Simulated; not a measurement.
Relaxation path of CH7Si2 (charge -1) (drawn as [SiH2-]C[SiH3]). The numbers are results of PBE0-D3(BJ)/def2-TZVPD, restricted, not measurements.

SMILES: [SiH2-]C[SiH3]
```xyz
10

C      0.1821    -0.6609    -0.6136
Si     1.7964    -0.1379     0.1658
Si    -1.2194     0.3316     0.1194
H      0.0110    -1.7396    -0.4196
H      0.2262    -0.4844    -1.7078
H      1.7419    -0.3739     1.6163
H      2.0274     1.2913    -0.0926
H     -1.2822     0.0972     1.5698
H     -2.4865    -0.0855    -0.4987
H     -0.9967     1.7621    -0.1388
```
Charge -1, spin multiplicity 1.

Energy above the end point at the optimiser's evaluations (trial steps that it rejected included):

```json
[
 {"evaluation": "1", "kcal/mol": "13.63"},
 {"evaluation": "2", "kcal/mol": "1.73"},
 {"evaluation": "3", "kcal/mol": "0.42"},
 {"evaluation": "4", "kcal/mol": "0.09"},
 {"evaluation": "5", "kcal/mol": "0.03"},
 {"evaluation": "6", "kcal/mol": "0.01"},
 {"evaluation": "7", "kcal/mol": "0.00"},
 {"evaluation": "8", "kcal/mol": "0.00"},
 {"evaluation": "9", "kcal/mol": "0.00"}
]
```

Distances along the way (Å):

```json
[
 {"evaluation": "1", "C1–Si2": "1.87", "Si2–H6": "1.47", "Si2–H7": "1.47"},
 {"evaluation": "2", "C1–Si2": "1.91", "Si2–H6": "1.53", "Si2–H7": "1.53"},
 {"evaluation": "4", "C1–Si2": "1.98", "Si2–H6": "1.55", "Si2–H7": "1.55"},
 {"evaluation": "5", "C1–Si2": "1.98", "Si2–H6": "1.54", "Si2–H7": "1.54"},
 {"evaluation": "7", "C1–Si2": "1.98", "Si2–H6": "1.54", "Si2–H7": "1.54"},
 {"evaluation": "9", "C1–Si2": "1.98", "Si2–H6": "1.54", "Si2–H7": "1.54"}
]
```

Outcome: the intended bonds are there; minimum (Cs). Another start of this set ends 11.5 kcal/mol lower at this level (C[SiH2][SiH2-]; Cs).
